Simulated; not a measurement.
Input:
A basis named .json is the Basis Set Exchange file of that set.

Input:
```yaml
crystal:
  periodic: [false, false, false]
  atoms:
    - {symbol: Ge, position_ang: [0.00000000, 0.00000000, 0.00000000]}
    - {symbol: O, position_ang: [-0.00000000, -0.00000000, -1.65214308]}
    - {symbol: O, position_ang: [0.00000000, 0.00000000, 1.65214308]}
basis:
  gaussian:
    orbitals: cc-pVQZ
    fitting: {mean_field: def2-universal-jkfit, correlation: cc-pVQZ-RIFIT.json}
total_charge: 1
magnetization: {spin_polarized: true, initial_magnetization: 1}
correlation: {method: mp2, electrons: outside_noble_gas}
```

Q: Which total energy does the run end on?

A: -2225.27486 Eh (RI-MP2/cc-pVQZ). The basis has 178 functions.

The determinant is spin-contaminated: <S^2> is 1.28 against 0.75 for a pure state.
